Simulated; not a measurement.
Program: an electronic-structure code.

Input:

```yaml
crystal:
  periodic: [false, false, false]
  atoms:
    - { symbol: B, position_ang: [-0.010028, 0.562688, 0.059878] }
    - { symbol: Cl, position_ang: [-0.016424, 0.944631, 1.760037] }
    - { symbol: Cl, position_ang: [1.501316, 0.406289, -0.789419] }
    - { symbol: Cl, position_ang: [-1.515635, 0.348647, -0.787299] }
    - { symbol: H, position_ang: [0.110274, -2.603072, 0.618259] }
    - { symbol: H, position_ang: [0.048295, -2.329785, 1.324843] }
basis:
  gaussian: { orbitals: def2-SVP }
hamiltonian:
  xc: pbe0
  dispersion: d4
neb:
  order_check: false
  images: 7
  f_tol: 0.05
  max_iterations: 8
  final_atoms:
    - { symbol: B, position_ang: [-0.010028, 0.562688, 0.059878] }
    - { symbol: Cl, position_ang: [-0.016424, 0.944631, 1.760037] }
    - { symbol: Cl, position_ang: [1.501316, 0.406289, -0.789419] }
    - { symbol: Cl, position_ang: [-1.515635, 0.348647, -0.787299] }
    - { symbol: H, position_ang: [0.110274, -2.603072, 0.618259] }
    - { symbol: H, position_ang: [0.048295, -2.329785, 1.324843] }
  initial_path: idpp
```

Launched with:

```bash
$ dft run input.yaml --threads 1 --pin off --max-ram 2048MiB --backend cpu --events-out ev --progress --plain --runs-dir out
```

What happens when this is run?

The input was rejected before any iteration.

```
Error: invalid value for `neb.final_atoms`: is identical to crystal.atoms — the two endpoints must differ for a path to exist
```

Time and hardware: the PBE0-D4/def2-SVP path search behind this (6 atoms in its input) lasted 0.02 s of wall time on one thread of Arm Neoverse V2. The host was shared, and the program was a development build.
